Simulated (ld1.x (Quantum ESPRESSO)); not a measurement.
**Pseudopotential generation for Am: TM, PBE, scalar-relativistic.**

The input file (ld1.x (Quantum ESPRESSO) 7.5):

```
&input
   title='Am', zed=95., rel=1, dft='PBE', iswitch=3,
   config='[Rn] 5f6 6d1 7s2 7p0',
   nld=4, rlderiv=2.55, eminld=-11.0, emaxld=5.0, deld=0.04
 /
 &inputp
   pseudotype=2, tm=.true., lloc=-1, rcloc=1.85,
   nlcc=.true., new_core_ps=.true., rcore=1.30,
   file_pseudopw='Am.UPF', file_wfcaegen='ae.wfc', file_wfcncgen='nc.wfc', file_beta='beta', file_chi='chi'
 /
4
6S  1  0   2.00   0.00  2.25  2.25  0.0
6P  2  1   6.00   0.00  2.35  2.35  0.0
5D  3  2  10.00   0.00  1.45  1.45  0.0
5F  4  3   6.00   0.00  1.40  1.40  0.0
 &test
   configts(1)='5d10 5f6 6s2 6p6 6d1 7s2 7p0'
 /
```

Command:

```bash
ld1.x < Am.in > Am.out
```

Output (shortened: banner, matrices, multipoles, cross overlaps and the repeated all-electron block are left out):

```
[... start of the log left out ...]
     R is outside the sphere for l=    0 j= 0.00
     R is outside the sphere for l=    1 j= 0.00
     R is outside the sphere for l=    2 j= 0.00
     R is outside the sphere for l=    3 j= 0.00

     ---------------------- Testing the pseudopotential ----------------------

     Am
     scalar relativistic calculation

     atomic number is 95.00   valence charge is 27.00
     dft =PBE   lsd =0 sic =0 latt =0  beta=0.20 tr2=1.0E-14
     mesh =1293 r(mesh) =  99.09937 xmin = -7.00 dx = 0.01250

     n l     nl             e AE (Ry)        e PS (Ry)    De AE-PS (Ry)
     3 2     5D   1(10.00)       -8.50070       -7.41786       -1.08284  !
     4 3     5F   1( 6.00)       -0.44053       -0.00000       -0.44053  !
     1 0     6S   1( 2.00)       -3.97123       -2.69748       -1.27375  !
     2 1     6P   1( 6.00)       -1.86204       -0.50257       -1.35947  !
     4 2     6D   1( 1.00)       -0.15432       -0.00000       -0.15432  !
     2 0     7S   1( 2.00)       -0.32703       -0.00000       -0.32703  !
     3 1     7P   1( 0.00)       -0.08224       -0.02467       -0.05757  !

     eps = 4.4E-03  iter =201

     Etot =  -60780.656295 Ry,  -30390.328147 Ha, -826962.957361 eV
     Etotps =  -567.256875 Ry,    -283.628438 Ha,   -7717.922969 eV

     Ekin =     232.302807 Ry,     116.151404 Ha,    3160.640709 eV
     Encl =   -1109.458048 Ry,    -554.729024 Ha,  -15094.945734 eV
     Ehrt =     485.068679 Ry,     242.534339 Ha,    6599.695587 eV
     Ecxc =     -57.497451 Ry,     -28.748725 Ha,    -782.292672 eV
     (Ecc =      -9.238762 Ry,      -4.619381 Ha,    -125.699760 eV)
     Epseu=    -117.672863 Ry,     -58.836431 Ha,   -1601.020860 eV

     ---------------------- End of pseudopotential test ----------------------
```

The run took about 2.6 s on one core of a shared server CPU.
